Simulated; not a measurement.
Correlation energies from several functionals, in hartree. Species: Te23+ [Ar] 3d10 4s1; Cm+ [Rn] 5f7 7s2. All-electron calculation, non-relativistic Kohn-Sham, exchange-only PBE, spin-polarised, spherical densities, point nucleus. Program: a radial shooting solver on a logarithmic mesh with Libxc functionals. Every spin shell is full or empty, so the densities are truly spherical. Functionals are evaluated on that one density, not self-consistently.

| functional | Te23+ | Cm+ |
|---|---|---|
| PW92 | -3.3103 | -10.088 |
| VWN5 | -3.3237 | -10.128 |
| PZ | -3.3150 | -10.092 |
| Wigner | -1.5745 | -5.0557 |
| Chachiyo | -3.2802 | -9.9765 |
| PBE | -1.6150 | -6.0089 |
| PBEsol | -1.8534 | -6.7072 |
| LYP | -1.5846 | -5.1874 |
| P86 | -1.9404 | -6.7446 |
| PW91 | -1.8014 | -6.4375 |
| OP (B88) | -1.5521 | -5.0935 |
| revTPSS | -1.6300 | -6.0544 |
| r2SCAN | -1.6214 | -6.0919 |
| B95 | -2.1594 | -7.5179 |
| Tao-Mo | -1.5550 | -5.8933 |

Time and hardware: of two timed runs behind this, the shorter took 0.16 s of wall time and the longer 0.36 s, on one thread (processor not recorded).
